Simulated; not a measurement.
Q: Charge is removed step by step from the 7s1/2 level of Bh, starting from [Rn] 5f14 6d5 7s2. Calculated with a radial shooting solver on a logarithmic mesh with Libxc functionals: Dirac Kohn-Sham, PBEsol, spin-unpolarised, spherical densities, finite nucleus; open shells fill j = l - 1/2 first; Fermi nuclear charge, rms radius 5.97 fm (estimated from 0.836 A^(1/3) + 0.57 fm). At the starting occupation the eigenvalue is -7.084 eV. Estimate the energy to remove one whole electron from this level, the eigenvalue at the end, and how far E(n) bends from a straight line.

A: Delta-SCF 10.523 eV; final eigenvalue -14.084 eV; the deviation from the straight line is -0.876 eV at 0.5 electron removed, the largest on the grid computed. Slater's transition state (half an electron removed) gives 10.493 eV. Integrating minus the eigenvalue over the occupation (Janak's theorem) gives 10.523 eV. The mean slope of the eigenvalue, de/dn, is 7.00 eV per electron.

Time and hardware: 5 timed runs behind this took 0.23 to 0.24 s of wall time each (median 0.23 s), on one thread (processor not recorded).
